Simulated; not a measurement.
Reactions of `BC(F)([SiH3])[SiH3]`.

Gas-phase electronic energies from the program, PBE0-D4/def2-TZVP geometries. CCSD(T)/CBS adds triple-zeta CCSD(T) − MP2 to the extrapolated MP2 energy (def2 sets, frozen cores). This one scheme is used for every species. For Ga, Mg outer-core shells are correlated without core-valence functions, which leaves a few kJ/mol of doubt a bond. Scalar relativity is left out up to krypton. Each species was taken in one conformer, which may not be the lowest.

Problem. Order these by ΔE at CCSD(T)/CBS, lowest first. (An estimate is asked.)
A. `BC(F)([SiH3])[SiH3]` + CH₄ → `CC(F)([SiH3])[SiH3]` + BH₃
B. `BC(F)([SiH3])[SiH3]` → `B[SiH2][SiH](C)F`
C. `BC(F)([SiH3])[SiH3]` + `C[O][Mg][NH2]` → `[NH2][Mg][O][SiH3]` + `BC(C)(F)[SiH3]`
D. `BC(F)([SiH3])[SiH3]` + `N[SiH](O)F` → `O[SiH](F)N[SiH3]` + `BC(F)[SiH3]`
E. `BC(F)([SiH3])[SiH3]` + `CC(=N)Cl` → `N=C([SiH3])Cl` + `BC(C)(F)[SiH3]`
F. `BC(F)([SiH3])[SiH3]` + `[OH][Ga]([Cl])[Cl]` → `[SiH3][O][Ga]([Cl])[Cl]` + `BC(F)[SiH3]`
G. `BC(F)([SiH3])[SiH3]` + `OC1([SiH3])CC1` → `BC1(O)CC1` + `FC([SiH3])([SiH3])[SiH3]`
H. `BC(F)([SiH3])[SiH3]` + `OBCl` → `[SiH3]OBCl` + `BC(F)[SiH3]`

Solution. B (-210.1 kJ/mol), C (-180.1 kJ/mol), F (-89.1 kJ/mol), H (-76.2 kJ/mol), D (-43.9 kJ/mol), G (+4.4 kJ/mol), E (+35.1 kJ/mol), A (+83.3 kJ/mol).

Largest T1 diagnostic: 0.014, for `BC(F)([SiH3])[SiH3]`.

Wall times of runs on species here (4 to 14 atoms): PBE0-D4/def2-TZVP relaxation (20 runs), 0.85 s to 2.2 min each on 2 to 4 threads, plus one NVIDIA H100 GPU for one of the runs; PBE0-D4/def2-TZVP vibrational analysis (14 runs), 1.7 s to 4.1 min each on 2 to 4 threads. They ran on various AMD EPYC, Arm Neoverse and Intel Xeon processors (where recorded). Some hosts and some GPUs were shared, so the times are rough. The program was a development build.
